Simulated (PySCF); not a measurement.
CHF2, charge +1, singlet, at a GFN2-xTB geometry (a state made from the parent by changing its charge); M062X/6-31+G*, TDA (PySCF).

This input is right and runs as meant.

Here is a job for PySCF.
```python
from pyscf import gto, scf, dft, tdscf

mol = gto.Mole()
mol.atom = '''
    F    -1.05892670   -0.21216398    0.00558736
    C     0.00489884    0.41835995    0.00415199
    F     1.05367012   -0.23674659   -0.01004255
    H     0.01791615    1.53003546    0.01518476
'''
mol.basis = '6-31+g*'
mol.charge = 1
mol.verbose = 4
mol.build()

mf = dft.RKS(mol)
mf.xc = 'm062x'
mf.kernel()
td = mf.TDA()
td.nstates = 5
td.kernel()
td.analyze()
```

It converges to -237.90931 Eh.

Edit:
```diff
 td = mf.TDA()
-td.nstates = 5
+td.nstate = 5
 td.kernel()
```

Q: What does the program do after this edit?

A: td.nstate is no attribute, so the default of three states ran. The run ends without an error and gives excitation energies of 7.83, 8.48, 10.73 eV, where the correct input gives 7.83, 8.48, 10.73, 12.81, 12.83 eV.

Edit:
```diff
 mf.kernel()
-td = mf.TDA()
+td = mf.TDDFT_TDA()
 td.nstates = 5
```

Q: Predict the outcome of the edited job.

A: The class name is misspelt. The run stops with an error: `AttributeError: 'RKS' object has no attribute 'TDDFT_TDA'`.

Edit:
```diff
 td.nstates = 5
+td.max_cycle = 1
 td.kernel()
```

Q: Predict the outcome of the edited job.

A: td.max_cycle is too small. The run doesn't converge: `TD-SCF states [0, 1, 2, 3, 4] not converged.`.
